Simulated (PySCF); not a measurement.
A side-by-side comparison of computed properties.

First species: Cu(py)Me, C6H8CuN (singlet state).
SMILES: `[CH3][Cu]<-[n]1ccccc1`

Second species: isoyanoacetylene, C3HN.
SMILES: `C#C[N+]#[C-]`

Levels: CAM-B3LYP/def2-SVPD for HOMO energy, LUMO energy, HOMO–LUMO gap and static isotropic polarisability; TDDFT CAM-B3LYP/def2-SVPD for lowest singlet excitation; TDA CAM-B3LYP/def2-SVPD for lowest triplet excitation (Tamm–Dancoff). Geometries: PBE0-D3(BJ)/def2-SVP. Each species is one conformer at its optimised geometry, gas phase, non-relativistic unless stated; the electronic structure was computed with PySCF and density fitting.

Values for the first species:

* HOMO energy: -6.64 eV
* LUMO energy: -0.89 eV
* HOMO–LUMO gap: 5.75 eV
* Lowest singlet excitation: 3.21 eV
* Lowest triplet excitation (Tamm–Dancoff): 3.15 eV
* Static isotropic polarisability: 104.9 au

Question: Estimate the same properties for the second species, and the change in each.

Answer: 
```
                                property     first    second  second less first
                             HOMO energy  -6.64 eV  -9.99 eV           -3.35 eV
                             LUMO energy  -0.89 eV  -0.26 eV           +0.63 eV
                           HOMO–LUMO gap   5.75 eV   9.73 eV           +3.98 eV
               lowest singlet excitation   3.21 eV   5.28 eV           +2.07 eV
lowest triplet excitation (Tamm–Dancoff)   3.15 eV   4.34 eV           +1.19 eV
         static isotropic polarisability  104.9 au   41.4 au           -63.5 au
```

On the first: The principal polarisabilities are 70.3, 103.8 and 140.7 au; their mean is the isotropic value. In wavenumbers S1 is 25900 cm⁻¹ (1 eV = 8065.54 cm⁻¹).

On the second: The 10 singlets span 5.28 to 8.92 eV, and their oscillator strengths add up to 1.64. The vertical singlet–triplet gap S1 − T1 is 0.94 eV (TDDFT singlet less Tamm–Dancoff triplet).

Of two timed runs behind this (TDDFT CAM-B3LYP/def2-SVPD; inputs of 5 to 16 atoms), the shorter took 15 s of wall time and the longer 1.8 min, on one thread of Arm Neoverse V1 (where recorded). Some hosts were shared, so the times are rough.
